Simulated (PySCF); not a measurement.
C2H3N3. Atoms are numbered in the order given.

```xyz
8

C      0.0210     1.1189     0.0000
N      1.1594     0.3700     0.0000
C      0.6946    -0.8663     0.0000
N     -0.6594    -0.8427     0.0000
N     -1.1112     0.4268     0.0000
H      0.0229     2.2077     0.0000
H      1.2785    -1.7855     0.0000
H     -1.3173    -1.6161     0.0000
```

Geometry optimised at TPSSh-D3(BJ)/def2-SVP.

Calculation: r2SCAN/def2-TZVP (PySCF).

ESP charges are fitted to the potential on shells at 1.4 to 2.0 van der Waals radii. Atomic charges (e):

```tsv
atom	ESP fit	IAO	Mulliken	meta-Löwdin	Löwdin
C1	0.49	0.04	___	0.04	-0.33
N2	-0.57	-0.34	-0.35	-0.31	0.07
C3	0.18	0.04	___	0.03	-0.31
N4	-0.02	-0.13	___	-0.08	0.11
N5	-0.52	-0.26	-0.26	-0.24	0.00
H6	0.05	0.17	0.13	0.14	0.13
H7	0.11	0.18	___	0.14	0.13
H8	0.29	0.31	0.25	0.27	0.19
```

### Question
Complete the blanks. (The exact figures need the calculation; the answer reports its results.)

### Answer

- C1, Mulliken: 0.09
- C3, Mulliken: 0.08
- N4, Mulliken: -0.09
- H7, Mulliken: 0.15

### Question
Give the Mayer and Wiberg (Löwdin basis) orders of the bonds. (An estimate is asked for; the answer gives what the named calculation found.)

### Answer

```csv
bond,Mayer,Wiberg
C1–N2,1.35,1.68
N2–C3,1.56,1.90
C3–N4,1.28,1.63
C1–N5,1.59,1.95
N4–N5,1.11,1.53
C1–H6,0.97,0.88
C3–H7,0.96,0.88
N4–H8,0.91,0.88
```
